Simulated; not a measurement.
Frontier orbitals of `CN1C(=O)C=CC1=O`.

Charge 0, multiplicity 1. Geometry: relaxed with PBE0-D4/def2-TZVP. Basis def2-TZVPP.

A caution on the coupled-cluster cation, which keeps the state that its UHF reference found: spin contamination of the cation.

Orbital energies of one run (eV). Highest occupied ones, from the top: -6.34, -6.81, -7.07, -7.80, -9.93, -10.11, -10.38, -10.40, -10.86, -11.39, -11.54, -12.34, -12.37, -14.11. Empty: -3.59, 0.17, 0.36, 0.62, 1.04, 1.71.

Q: Which functional gave them?
A. PBE0
B. HSE06 (plane-wave form)
C. BHLYP
D. PBE

A: D. HOMO energies: PBE -6.34, HSE06 -7.59, BHLYP -9.29, PBE0 -8.00 eV.

Wall-clock time of a run on this molecule: PBE0-D4/def2-TZVP vibrational analysis, 3.8 min. It ran on one NVIDIA H100 GPU, with 2 threads of AMD EPYC 7R13. Shared host and GPU; development build.
